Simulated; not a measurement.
A nudged elastic band was laid between two geometries of Cl₂H₂Sn (5 atoms, charge 0, multiplicity 1).

All numbers below come from RKS PBE-D4/def2-SVP.

```json
{"movable images": "7", "climbing image": "yes", "spring": "5.0 eV/Å²", "optimiser": "quadratic models (default)", "start path": "through a guess of the saddle point", "force threshold": "0.05 eV/Å", "iteration limit": "60", "end points": "relaxed"}
```

Image 0:

```xyz
5
Properties=species:S:1:pos:R:3
Sn 0.359 0.038 0.083
Cl 0.718 -0.016 2.420
H 1.904 -0.078 -0.668
H -0.632 1.398 -0.273
Cl -0.872 -1.890 -0.517
```

Image 8:

```xyz
5
Properties=species:S:1:pos:R:3
Sn 0.504 0.841 -0.854
Cl 1.399 -0.081 1.671
H 0.738 -1.060 0.938
H -1.025 1.371 -0.050
Cl -0.139 -1.618 -0.660
```

Q: Which bonds break or form, and what moves?

A: Bonds broken: Sn1–H3. Bonds formed: Cl2–H3.

Q: Give the energies along the band, and the barrier.

A: It converged. The highest image is number 3 of 0 to 8, 34.9 kcal/mol above the first end and 23.8 kcal/mol above the last; the last end lies 11.1 kcal/mol above the first. A vibrational analysis at the climbing image gives one clearly imaginary mode, 843i cm⁻¹: a first-order saddle point. The orbitals stay closed-shell, which can raise the energy where a bond breaks towards radicals; this wasn't checked here.

```tsv
image	path coordinate (Å)	energy (kcal/mol)	Sn1–H3 (Å)	Cl2–H3 (Å)
0	0.00	0.0	1.72	3.31
1	0.47	5.1	1.71	2.84
2	0.93	22.1	1.70	2.31
3	1.40	34.9	1.80	1.82
4	2.10	20.1	2.51	1.32
5	2.81	17.1	3.28	1.30
6	3.51	16.5	3.32	1.30
7	4.22	14.1	3.05	1.31
8	4.93	11.1	2.62	1.39
```

Q: What is the geometry of the highest image?

A: 
```xyz
5
Properties=species:S:1:pos:R:3:forces:R:3
Sn 0.281 0.079 -0.415 0.00 0.00 0.00
Cl 1.255 -0.022 2.043 0.00 0.00 0.00
H 1.902 -0.087 0.341 0.00 0.00 0.00
H -0.899 1.360 -0.290 0.00 0.00 0.00
Cl -1.062 -1.877 -0.634 0.00 0.00 0.00
```

Q: What are the harmonic wavenumbers there?

A: 843i, 84, 275, 356, 437, 471, 584, 1549, 1775 cm⁻¹.

Run time: 91 s on 2 threads of Arm Neoverse V2 (shared host), peak memory 0.14 GiB.
